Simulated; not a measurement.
## Cost against result

Saddle point of C3H16BNSi2, closed shell (C₃H₉B ([CH3][B]([CH3])[CH3]) + Si₂NH₇ ([SiH3][NH][SiH3]) → C₂H₁₂BNSi₂ ([CH3][B]([CH3])[N]([SiH3])[SiH3]) + CH₄; bonds formed: C2–H5; dative contacts that become bonds: B1–N6; bonds broken: B1–C2, H5–N6), PBE0-D4/def2-TZVP structure:

```
atom    x (Å)    y (Å)    z (Å)
  B1  -0.3932  -0.6076  -0.0277
  C2   0.9982  -1.6349   0.5181
  C3  -0.7854  -1.0728  -1.4998
  C4  -1.5300  -0.7085   1.0834
  H5   0.9371  -0.2654   0.3068
  N6   0.3825   0.8729  -0.0129
 Si7   0.9891   1.4997  -1.5243
 Si8   0.1572   1.9066   1.3747
  H9   1.3529  -1.5449   1.5487
 H10   0.3856  -2.5344   0.4674
 H11   1.8458  -1.7847  -0.1566
 H12   0.0377  -1.0762  -2.2215
 H13  -1.5738  -0.4317  -1.9074
 H14  -1.1873  -2.0906  -1.4792
 H15  -2.3653  -0.0443   0.8388
 H16  -1.9357  -1.7244   1.1170
 H17  -1.2084  -0.4665   2.1015
 H18   1.9459   0.5302  -2.1196
 H19  -0.0962   1.7658  -2.5014
 H20   1.7059   2.7711  -1.2501
 H21   1.0044   3.1140   1.2021
 H22  -1.2549   2.3345   1.5368
 H23   0.5880   1.1922   2.6051
```

Barriers are electronic and count from the start structure reached by relaxing down the imaginary mode.

Computed with an electronic-structure code (basis: as named in each row); correlated methods freeze the cores. B3LYP uses VWN-RPA correlation. Extrapolation: Hartree–Fock as exp(−7.88 √X), correlation as X^−2.97.

Times are rough, for one single point on 4 threads of a shared host (AMD EPYC 7R13), with one NVIDIA H100 (or a share of it) where marked.

The estimate by CCSD(T) at an estimated basis limit (MP2 extrapolated from triple and quadruple zeta, plus CCSD(T) − MP2 in triple zeta) is 126.7 kJ/mol.

```json
{"method": "HF", "basis": "STO-3G", "time (s)": "under 1", "barrier (kJ/mol)": "317.7", "method less estimate": "191.0"}
{"method": "PBE-D4", "basis": "STO-3G", "time (s)": "under 1", "barrier (kJ/mol)": "197.5", "method less estimate": "70.7"}
{"method": "SPW92", "basis": "def2-SVP", "time (s)": "1", "barrier (kJ/mol)": "86.8", "method less estimate": "-39.9"}
{"method": "B3LYP-D4", "basis": "6-31G", "time (s)": "2", "barrier (kJ/mol)": "145.9", "method less estimate": "19.2"}
{"method": "PBE-D4", "basis": "def2-SVP", "time (s)": "2", "barrier (kJ/mol)": "99.8", "method less estimate": "-26.9"}
{"method": "B3LYP-D4", "basis": "def2-TZVPP", "time (s)": "2 (H100)", "barrier (kJ/mol)": "123.8", "method less estimate": "-2.9"}
{"method": "r2SCAN0-D4", "basis": "def2-TZVPP", "time (s)": "3 (H100)", "barrier (kJ/mol)": "117.4", "method less estimate": "-9.3"}
{"method": "PBE0-D4", "basis": "def2-SVP", "time (s)": "3", "barrier (kJ/mol)": "112.7", "method less estimate": "-14.0"}
{"method": "r2SCAN-D4", "basis": "def2-TZVPP", "time (s)": "3 (H100)", "barrier (kJ/mol)": "109.0", "method less estimate": "-17.7"}
{"method": "CCSD(T)", "basis": "def2-SVP", "time (s)": "3 (H100)", "barrier (kJ/mol)": "134.1", "method less estimate": "7.4"}
{"method": "SPW92", "basis": "def2-TZVPP", "time (s)": "3 (H100)", "barrier (kJ/mol)": "90.3", "method less estimate": "-36.4"}
{"method": "BLYP-D4", "basis": "def2-TZVPP", "time (s)": "3 (H100)", "barrier (kJ/mol)": "116.6", "method less estimate": "-10.1"}
{"method": "PBE0-D4", "basis": "def2-TZVPP", "time (s)": "3 (H100)", "barrier (kJ/mol)": "113.5", "method less estimate": "-13.2"}
{"method": "PBE-D4", "basis": "def2-TZVPP", "time (s)": "3 (H100)", "barrier (kJ/mol)": "102.4", "method less estimate": "-24.3"}
{"method": "B97M-V", "basis": "def2-TZVPP", "time (s)": "3 (H100)", "barrier (kJ/mol)": "118.4", "method less estimate": "-8.3"}
{"method": "B2PLYP", "basis": "def2-TZVPP", "time (s)": "4 (H100)", "barrier (kJ/mol)": "122.6", "method less estimate": "-4.1"}
{"method": "RPA on PBE", "basis": "def2-TZVPP", "time (s)": "4 (H100)", "barrier (kJ/mol)": "129.4", "method less estimate": "2.7"}
{"method": "PBE-QIDH", "basis": "def2-TZVPP", "time (s)": "4 (H100)", "barrier (kJ/mol)": "120.0", "method less estimate": "-6.7"}
{"method": "wB97X-V", "basis": "def2-TZVPP", "time (s)": "4 (H100)", "barrier (kJ/mol)": "126.5", "method less estimate": "-0.3"}
{"method": "BHLYP-D4", "basis": "def2-TZVPP", "time (s)": "4 (H100)", "barrier (kJ/mol)": "138.4", "method less estimate": "11.7"}
{"method": "CAM-B3LYP-D4", "basis": "def2-TZVPP", "time (s)": "4 (H100)", "barrier (kJ/mol)": "126.4", "method less estimate": "-0.3"}
{"method": "wB97M-V", "basis": "def2-TZVPP", "time (s)": "5 (H100)", "barrier (kJ/mol)": "126.6", "method less estimate": "-0.1"}
{"method": "MP2", "basis": "def2-QZVPP", "time (s)": "8 (H100)", "barrier (kJ/mol)": "116.8", "method less estimate": "-9.9"}
{"method": "wB97M-V", "basis": "def2-SVP", "time (s)": "9", "barrier (kJ/mol)": "123.6", "method less estimate": "-3.1"}
{"method": "CCSD(T)", "basis": "def2-TZVPP", "time (s)": "29 (H100)", "barrier (kJ/mol)": "128.8", "method less estimate": "2.1"}
```

All methods are single points on the PBE0-D4 structures.

T1 diagnostic: at most 0.011.

The step is the kind of exchange with an N–H group that builds nitride films in atomic layer and chemical vapour deposition. Here a small cluster stands in for the surface site.

Labels in which every atom is bracketed show which atoms are joined, not bond orders.
